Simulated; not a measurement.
Reactions of `C[O][Al]([F])[SiH3]`.

Gas-phase electronic energies from the program, PBE0-D4/def2-TZVP geometries. CCSD(T)/CBS is the MP2 limit (def2-TZVPP, def2-QZVPP) plus CCSD(T) − MP2 in def2-TZVPP, frozen cores. This one scheme is used for every species. Functionals use def2-TZVPP. For Se outer-core shells are correlated without core-valence functions, which leaves a few kJ/mol of doubt a bond. Scalar relativity is left out up to krypton. One conformer a species, not always the lowest.

```
                                                                          reaction  MP2/CBS(def2) (kcal/mol)  CCSD/CBS(def2) (kcal/mol)  PBE-D4 (kcal/mol)  CCSD(T)/CBS(def2) (kcal/mol)
                          `C[O][Al]([F])[SiH3]` + H₂O → `C[O][Al]([OH])[F]` + SiH₄                     -31.3                      -29.9              -24.1                         -29.1
       `C[O][Al]([F])[SiH3]` + `[SiH3]OBS` → `C[O][Al]([F])[O][SiH3]` + `[SiH3]BS`                      -5.3                       -4.8               -0.1                          -4.3
                       `C[O][Al]([F])[SiH3]` + CH₄ → `C[O][Al]([CH3])[SiH3]` + H–F                      46.1                       46.5               43.5                          45.7
                           `C[O][Al]([F])[SiH3]` + H–F → `C[O][Al]([F])[F]` + SiH₄                     -41.9                      -40.9              -34.3                         -39.9
                 `C[O][Al]([F])[SiH3]` + `C[SeH]` → `C[Se][SiH3]` + `C[O][AlH][F]`                     -16.4                      -13.3              -10.3                         -13.3
`C[O][Al]([F])[SiH3]` + `O[SiH](F)[SeH]` → `F[SiH]([SeH])O[SiH3]` + `C[O][AlH][F]`                     -25.2                      -23.6              -15.9                         -22.8
                                `C[O][Al]([F])[SiH3]` → `[OH][Al]([F])[CH2][SiH3]`                     -30.5                      -26.6              -22.7                         -26.9
                     `C[O][Al]([F])[SiH3]` + CH₃SH → `C[S][Al]([F])[SiH3]` + CH₃OH                       5.9                        6.9                4.3                           6.2
                       `C[O][Al]([F])[SiH3]` + HCl → `[F][Al]([SiH3])[Cl]` + CH₃OH                      -7.5                       -7.3               -7.4                          -7.2
          `C[O][Al]([F])[SiH3]` + `CC(C)(C)C` → `CC(C)(C)C[SiH3]` + `C[O][AlH][F]`                       2.3                        4.6                7.2                           4.4
```

Largest T1 diagnostic: 0.015, for `[SiH3]BS`.

Wall-clock times of runs on species here (2 to 20 atoms): PBE-D4/def2-TZVPP single point (24 runs), 0.2 to 15 s each on 2 to 4 threads, plus one NVIDIA H100 GPU for 3 of the runs; CCSD(T)/def2-QZVPP single point (8 runs), 0.75 to 87 s each on 2 to 4 threads, plus one NVIDIA H100 GPU for one of the runs; PBE0-D4/def2-TZVP relaxation (24 runs), 0.65 s to 2.9 min each on 2 to 4 threads, plus one NVIDIA H100 GPU for 3 of the runs; PBE0-D4/def2-TZVP vibrational analysis (19 runs), 0.8 s to 4 min each on 2 to 4 threads. They ran on various AMD EPYC, Arm Neoverse and Intel Xeon processors (where recorded). Some hosts and some GPUs were shared with other jobs. The program was a development build.
